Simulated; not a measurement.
Species: the francium ion Fr+. Configuration: [Rn] (the NIST ground configuration). All-electron calculation, Dirac Kohn-Sham, exchange-only LDA, spin-unpolarised, spherical densities, finite nucleus; Fermi nuclear charge, rms radius 5.6951 fm. Program: a radial shooting solver on a logarithmic mesh with Libxc functionals.

Radial electron density D(r) = 4 pi r^2 rho(r):

r (bohr)  D(r) (e/bohr)
0.001785          36.58
0.002478          53.87
0.003413          75.11
0.004737          99.15
0.006524          119.8
0.009056          130.7
0.01247           127.3
0.01718           117.2
0.02384           120.3
0.03283           146.2
0.04558           166.0
0.06277           147.0
0.08644           134.0
0.12              157.7
0.1653            131.8
0.2294            94.00
0.3159            110.7
0.4351            76.97
0.6039            37.82
0.8317            28.97
1.155             15.45
1.59              7.877
2.207             4.405
3.04              1.537
4.186            0.2518
5.811           0.01430
8.002         0.0002368

D(r) has 4 maxima, at r = 0.00981, 0.0456, 0.127, 0.318 bohr, and minima at 0.0195, 0.0804, 0.228 bohr, inside which lie 2.04, 10.93, 30.09 electrons.

The run behind this took 0.25 s of wall time on one thread (processor not recorded).
